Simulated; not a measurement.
Cost and result for the atomization energy of C3H7NSi2 (`[SiH3]C1=C=CN1[SiH3]`) (13 atoms, 13 bonds).

```xyz
13

Si   -0.093    1.390   -1.818
C    -0.086    0.904   -0.062
C     0.254    1.129    1.233
C    -0.626    0.423    2.057
N    -0.644   -0.206    0.720
Si    0.291   -1.725    0.497
H     0.235    0.226   -2.683
H     0.937    2.447   -1.958
H    -1.417    1.916   -2.243
H    -0.361   -0.183    2.919
H    -0.369   -2.761    1.330
H     0.200   -2.096   -0.934
H     1.679   -1.463    0.943
```

Charge 0, multiplicity 1. Geometry: relaxed with PBE0-D4/def2-TZVP. Program: an electronic-structure code. All runs use 4 threads of a server CPU on a shared host. Times are those of one run each, without the atoms' runs, and a repeat can differ threefold. Electronic energies, without spin–orbit coupling; frozen cores. CCSD(T)/CBS adds CCSD(T) − MP2 in def2-TZVPP to the MP2 limit, and its time is that of the two runs behind it. T1 = 0.017; the RHF reference is unstable towards UHF. B3LYP takes the VWN-RPA correlation (the form of Gaussian; ORCA's B3LYP/G).

CCSD(T)/CBS is a level of theory with its own doubt, some kJ/mol a heavy atom from the limit and from the frozen cores, so smaller differences don't rank the functionals.

| level | functions | atomization (kJ/mol) | difference from CCSD(T)/CBS | per bond |
| --- | --- | --- | --- | --- |
| r2SCANh-D4/def2-TZVPP | 306 | 4468.4 | -15.6 | -1.2 |
| MP2/def2-QZVPP | 578 | 4530.7 | 46.7 | 3.6 |
| ωB97X-V/def2-TZVPP | 306 | 4502.6 | 18.6 | 1.4 |
| revPBE-D4/def2-TZVPP | 306 | 4515.2 | 31.2 | 2.4 |
| PBE-D4/def2-TZVPP (with forces) | 306 | 4621.0 | 137.0 | 10.5 |
| B3LYP-D4/def2-TZVPP (with forces) | 306 | 4493.1 | 9.1 | 0.7 |
| ωB97M-V/def2-TZVPP (with forces) | 306 | 4494.0 | 10.0 | 0.8 |
| B97M-V/def2-TZVPP | 306 | 4527.0 | 43.0 | 3.3 |
| CCSD(T)/CBS(def2) | – | 4484.0 | 0.0 | 0.0 |
| PBE-QIDH/def2-TZVPP | 306 | 4456.1 | -27.9 | -2.1 |
| CCSD(T)/def2-TZVPP | 306 | 4345.3 | -138.7 | -10.7 |
| CCSD(T)/def2-SVP | 127 | 4193.2 | -290.8 | -22.4 |
| CAM-B3LYP-D4/def2-TZVPP | 306 | 4487.3 | 3.3 | 0.3 |

**Question.** Order the runs by time, with rough figures. (Best estimate.)

**Answer.** Computed: revPBE-D4/def2-TZVPP 1.8 s; PBE-D4/def2-TZVPP (with forces) 2.1 s; CAM-B3LYP-D4/def2-TZVPP 3.5 s; r2SCANh-D4/def2-TZVPP 4 s; B3LYP-D4/def2-TZVPP (with forces) 4.2 s; CCSD(T)/def2-SVP 4.4 s; B97M-V/def2-TZVPP 6 s; ωB97X-V/def2-TZVPP 6.5 s; PBE-QIDH/def2-TZVPP 9 s; ωB97M-V/def2-TZVPP (with forces) 9.5 s; MP2/def2-QZVPP 32 s; CCSD(T)/def2-TZVPP 4.2 min; CCSD(T)/CBS(def2) 4.8 min.

The D4 term adds +57.9 kJ/mol with B3LYP and +30.5 kJ/mol with PBE0; it sums over pairs of atoms, weighted by their polarisabilities, and B3LYP, whose exchange is more repulsive, gets the larger term. At CCSD(T), def2-SVP lies −290.8 kJ/mol from the extrapolated value and def2-TZVPP −138.6 kJ/mol: correlation converges slowly with the basis, and small sets miss more of it in the bonded molecule than in its fragments. From PBE to PBE0 (25 % exact exchange), in def2-TZVPP and without D4, the atomization energy moves by −110.1 kJ/mol: exact exchange takes away binding that semilocal exchange gives to molecules.

Wall-clock times of runs on species here (13 atoms): PBE0-D4/def2-SVP single point, 0.9 s; PBE0-D4/def2-TZVPP single point, 2.7 s; B3LYP-D4/def2-TZVPP single point, 4.2 s; wB97X-V/def2-TZVPP single point, 6.5 s; MP2/def2-QZVPP single point, 32 s; CCSD(T)/def2-TZVPP single point, 4.2 min. They ran on 4 threads of Intel Xeon 6975P-C. The machines were shared, and the program was a development build.
